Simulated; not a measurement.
Two structures of CH2BrClF (charge -1), closed shell, reached by relaxing down either side of one saddle point (PBE0-D4/def2-TZVPD). Energies are electronic, without zero-point energy. Computed with an electronic-structure code (basis: def2-TZVPPD and def2-QZVPPD); correlated methods freeze the cores. Filled d shells of the heavier atoms are correlated. The def2 sets are not built for correlating such inner shells, so the correlated values are less sure here. Extrapolation: Hartree–Fock as exp(−7.88 √X), correlation as X^−2.97. First:

Cl1  (-0.783, -1.783, 0.739)
C2  (-0.240, -0.353, -0.193)
F3  (-0.642, -0.500, -1.487)
Br4  (1.506, 2.395, 0.828)
H5  (0.844, -0.295, -0.134)
H6  (-0.685, 0.535, 0.247)
(Å)

Second:

```xyz
6
angstrom
Cl -1.0231 -2.3657 1.0443
C 0.1132 0.3137 -0.2287
F -0.1104 0.5094 -1.5518
Br 1.1248 1.8581 0.4683
H 0.7142 -0.5736 -0.0570
H -0.8187 0.2581 0.3250
```

Problem. Which bonds change from the first to the second?

Solution. [CH₂ClF ([F][CH2][Cl]) + Br]⁻ → [CH₂BrF ([F][CH2][Br]) + Cl]⁻; bonds formed: C2–Br4; bonds broken: Cl1–C2.

Problem. Give the saddle point's structure and its height above each. (To be estimated.)

Solution. Computed: 0.834 eV above the first and 0.495 eV above the second (CCSD(T) at an estimated basis limit (MP2 extrapolated from triple and quadruple zeta, plus CCSD(T) − MP2 in triple zeta)).
Cl1  (-1.039, -2.106, 0.414)
C2  (-0.010, 0.013, -0.067)
F3  (-0.299, 0.064, -1.341)
Br4  (1.197, 2.132, 0.161)
H5  (0.892, -0.494, 0.213)
H6  (-0.740, 0.391, 0.620)
(Å)

The T1 diagnostic stays at or below 0.015. The start structure is not quite a true minimum (one mode of 49i cm⁻¹). The end structure is not quite a true minimum (one mode of 62i cm⁻¹).

Labels in which every atom is bracketed show which atoms are joined, not bond orders.

For scale, one of the runs: CCSD(T)/def2-TZVPPD, 219 basis functions, launched by `dft run in.yaml --threads 4 --pin off --events-out ev --progress --plain --max-ram 9574MiB`. The run took 94 s on 4 CPU threads of a Oxide Virtual Turin-like (shared host), with 3.5 GiB of host memory at its peak.
